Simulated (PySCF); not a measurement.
Si(CCH)(Cl)(Me)2 (C4H7ClSi), SMILES Cl[Si](C)(C#C)C.

Coordinates come from a B3LYP-D3(BJ)/def2-SVP optimisation.

Two levels are set side by side: TDDFT-PBE/def2-SVPD (PySCF) and TDDFT-B3LYP/def2-SVPD (PySCF). Vertical, same geometry. The lowest singlet is HOMO→LUMO 98 % with PBE and HOMO→LUMO 84 % with the other functional; states are paired by order. Differences are taken from unrounded values.

| quantity | TDDFT-B3LYP |
|---|---|
| lowest singlet excitation (eV) | 5.88 |
| lowest triplet excitation (TDA) (eV) | 4.89 |
| first bright state (f over 0.05) (eV) | 7.30 |
| its oscillator strength | 0.05 |

### Question
What does TDDFT-PBE give, and how far is it from TDDFT-B3LYP? (The exact figures need the calculation; the answer reports its results.)

### Answer

```csv
quantity,TDDFT-PBE,TDDFT-PBE minus TDDFT-B3LYP
lowest singlet excitation (eV),5.73,-0.15
lowest triplet excitation (TDA) (eV),4.86,-0.03
first bright state (f over 0.05) (eV),6.85,-0.45
its oscillator strength,0.06,0.00
```

Rough cost on one machine, each run with all the roots and properties that it gave: TDDFT-B3LYP against TDDFT-PBE about 5 times.
